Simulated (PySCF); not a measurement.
**Atomic charges against the basis set**

Species: C3H5FN2Si.
Cartesian coordinates in Å at the PBE0-D3(BJ)/def2-SVP level; atoms count from 1:
```
atom  x, y, z in Å
F1    -0.2409    1.8632    0.1021
C2    -0.6123    0.6063   -0.0539
C3    -1.8402    0.0233   -0.1789
N4    -1.6636   -1.3313   -0.3199
C5    -0.3791   -1.5395   -0.2800
N6     0.3460   -0.3735   -0.1150
Si7    2.1148   -0.1740    0.0008
H8    -2.8183    0.4998   -0.1743
H9     0.1146   -2.5084   -0.3636
H10    2.6544   -1.5519   -0.1398
H11    2.4629    0.4114    1.3227
H12    2.5861    0.7088   -1.0991
```

PBE0 throughout (PySCF), one geometry, spherical d and f functions. Isolated species at its PBE0-D3(BJ)/def2-SVP geometry, gas phase. The first 7 of 10 kinds of atom are listed.

Mulliken charges (e):

```json
{"basis": "pcSseg-0", "functions": "77", "F1": "-0.343", "C2": "+0.542", "C3": "+0.051", "N4": "-0.658", "C5": "+0.364", "N6": "-1.060", "Si7": "+0.719"}
{"basis": "6-31G*", "functions": "112", "F1": "-0.297", "C2": "+0.529", "C3": "-0.123", "N4": "-0.401", "C5": "+0.159", "N6": "-0.585", "Si7": "+0.494"}
{"basis": "cc-pVDZ", "functions": "127", "F1": "-0.144", "C2": "+0.222", "C3": "+0.003", "N4": "-0.233", "C5": "+0.171", "N6": "-0.345", "Si7": "+0.344"}
{"basis": "def2-SVP", "functions": "127", "F1": "-0.184", "C2": "+0.329", "C3": "-0.061", "N4": "-0.206", "C5": "+0.142", "N6": "-0.444", "Si7": "+0.501"}
{"basis": "pcSseg-1", "functions": "151", "F1": "-0.255", "C2": "+0.473", "C3": "-0.028", "N4": "-0.399", "C5": "+0.295", "N6": "-0.743", "Si7": "+0.636"}
{"basis": "aug-cc-pVDZ", "functions": "210", "F1": "-0.513", "C2": "+0.693", "C3": "+0.476", "N4": "-0.519", "C5": "+0.381", "N6": "-0.216", "Si7": "-0.649"}
{"basis": "6-311+G(2d,p)", "functions": "227", "F1": "-0.329", "C2": "+0.293", "C3": "+0.023", "N4": "-0.349", "C5": "-0.020", "N6": "-0.383", "Si7": "+0.611"}
{"basis": "def2-TZVP", "functions": "253", "F1": "-0.183", "C2": "+0.228", "C3": "-0.158", "N4": "-0.240", "C5": "-0.038", "N6": "-0.095", "Si7": "+0.196"}
{"basis": "cc-pVTZ", "functions": "284", "F1": "-0.141", "C2": "+0.186", "C3": "-0.174", "N4": "-0.194", "C5": "-0.047", "N6": "-0.071", "Si7": "+0.195"}
{"basis": "IGLO-III", "functions": "304", "F1": "-0.235", "C2": "+0.274", "C3": "-0.010", "N4": "-0.411", "C5": "+0.146", "N6": "-0.333", "Si7": "+0.841"}
{"basis": "pcSseg-2", "functions": "329", "F1": "-0.251", "C2": "+0.349", "C3": "+0.012", "N4": "-0.325", "C5": "+0.196", "N6": "-0.439", "Si7": "+0.700"}
```

IAO charges (e):

```csv
basis,functions,F1,C2,C3,N4,C5,N6,Si7
pcSseg-0,77,-0.217,+0.278,-0.159,-0.291,+0.023,-0.365,+0.584
6-31G*,112,-0.238,+0.315,-0.146,-0.306,+0.034,-0.384,+0.714
cc-pVDZ,127,-0.237,+0.313,-0.150,-0.301,+0.029,-0.377,+0.703
def2-SVP,127,-0.238,+0.311,-0.146,-0.301,+0.034,-0.379,+0.723
pcSseg-1,151,-0.243,+0.311,-0.147,-0.309,+0.033,-0.387,+0.727
aug-cc-pVDZ,210,-0.248,+0.315,-0.148,-0.317,+0.031,-0.376,+0.706
"6-311+G(2d,p)",227,-0.249,+0.315,-0.147,-0.318,+0.033,-0.386,+0.740
def2-TZVP,253,-0.249,+0.320,-0.148,-0.316,+0.035,-0.391,+0.750
cc-pVTZ,284,-0.247,+0.320,-0.150,-0.313,+0.033,-0.387,+0.735
IGLO-III,304,-0.250,+0.318,-0.148,-0.317,+0.033,-0.389,+0.748
pcSseg-2,329,-0.249,+0.320,-0.148,-0.316,+0.034,-0.391,+0.748
```

Problem. Which scheme is steadiest as the basis changes?

Solution. Largest range over the bases for any column: IAO 0.17 e, Mulliken 1.49 e. IAO charges move least and Mulliken charges most, counted in e.

Problem. How much do the charges still move between the two largest bases, IGLO-III and pcSseg-2?

Solution. At most, over all atoms: Mulliken 0.141 e, IAO 0.002 e.

Problem. What do the same runs give for the total energy, the frontier levels and the dipole moment?

Solution. 
```json
{"basis": "pcSseg-0", "energy (Eh)": "-614.5692", "HOMO (eV)": "-6.97", "LUMO (eV)": "0.17", "μ (D)": "3.61"}
{"basis": "6-31G*", "energy (Eh)": "-615.6557", "HOMO (eV)": "-6.41", "LUMO (eV)": "0.21", "μ (D)": "3.11"}
{"basis": "cc-pVDZ", "energy (Eh)": "-615.6994", "HOMO (eV)": "-6.50", "LUMO (eV)": "0.26", "μ (D)": "3.05"}
{"basis": "def2-SVP", "energy (Eh)": "-615.3506", "HOMO (eV)": "-6.65", "LUMO (eV)": "0.28", "μ (D)": "3.16"}
{"basis": "pcSseg-1", "energy (Eh)": "-615.6377", "HOMO (eV)": "-6.73", "LUMO (eV)": "-0.04", "μ (D)": "3.25"}
{"basis": "aug-cc-pVDZ", "energy (Eh)": "-615.7208", "HOMO (eV)": "-6.69", "LUMO (eV)": "-0.35", "μ (D)": "3.15"}
{"basis": "6-311+G(2d,p)", "energy (Eh)": "-615.7865", "HOMO (eV)": "-6.71", "LUMO (eV)": "-0.36", "μ (D)": "3.14"}
{"basis": "def2-TZVP", "energy (Eh)": "-615.8199", "HOMO (eV)": "-6.68", "LUMO (eV)": "-0.14", "μ (D)": "3.07"}
{"basis": "cc-pVTZ", "energy (Eh)": "-615.8078", "HOMO (eV)": "-6.64", "LUMO (eV)": "-0.02", "μ (D)": "3.03"}
{"basis": "IGLO-III", "energy (Eh)": "-615.8229", "HOMO (eV)": "-6.70", "LUMO (eV)": "-0.06", "μ (D)": "3.12"}
{"basis": "pcSseg-2", "energy (Eh)": "-615.8241", "HOMO (eV)": "-6.71", "LUMO (eV)": "-0.28", "μ (D)": "3.19"}
```

The dipole is fixed by the density alone, so its range of 0.58 D shows that the density itself changes with the basis, not only its division among atoms.

Timing: 11 timed runs behind this (inputs of 12 atoms) took 6.3 to 56 s of wall time each (median 26 s), on one thread of Arm Neoverse V1 or Arm Neoverse V2. For example: PBE0/pcSseg-0 NMR shielding, 6.3 s; PBE0/def2-SVP NMR shielding, 11 s; PBE0/pcSseg-1 NMR shielding, 19 s; PBE0/6-311+G(2d,p) NMR shielding, 27 s; PBE0/cc-pVTZ NMR shielding, 41 s; PBE0/pcSseg-2 NMR shielding, 56 s. This isn't a like-for-like benchmark. The hosts were shared with other jobs.
